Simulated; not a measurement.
Reactions of C2H3FO (`CC(=O)F`).

Program: an electronic-structure code. Geometries: PBE0-D4/def2-TZVP. ΔE: electronic, gas phase. CCSD(T)/CBS is the MP2 limit (def2-TZVPP, def2-QZVPP) plus CCSD(T) − MP2 in def2-TZVPP, frozen cores. This one scheme is used for every species. DFT in def2-TZVPP. B3LYP here is the variant with VWN-RPA as its local correlation; programs differ in this. For Ga outer-core shells are correlated without core-valence functions, which leaves a few kJ/mol of doubt a bond. Scalar relativity is left out up to krypton. Each species was taken in one conformer, which may not be the lowest.

```tsv
reaction	PBE-D4 (kJ/mol)	B3LYP-D4 (kJ/mol)
`CC(=O)F` + `CC(=O)O` → `CC(=O)OC(C)=O` + H–F	38	35
`CC(=O)F` + `CBO` → `CBOC(C)=O` + H–F	18	14
`CC(=O)F` + `[OH][Ga]([SH])[SH]` → `C[O][Ga]([SH])[SH]` + `O=CF`	90	86
`CC(=O)F` + `CS[SiH](O)F` → `CO[SiH](F)SC` + `O=CF`	89	84
```

**Question.** Give the CCSD(T)/CBS values in the same order. (Estimate.)

**Answer.** The program gave: 26, 5, 93, 91 kJ/mol.

Largest T1 diagnostic: 0.016, for `O=CF`.

Wall-clock times of runs on species here: PBE0-D4/def2-TZVP vibrational analysis (8 runs), 1.2 s to 2.8 min each. They ran on 2 to 4 threads of various AMD EPYC, Arm Neoverse and Intel Xeon processors (where recorded), plus one NVIDIA H100 GPU for one of the runs. Some shared hosts and GPUs; development build.
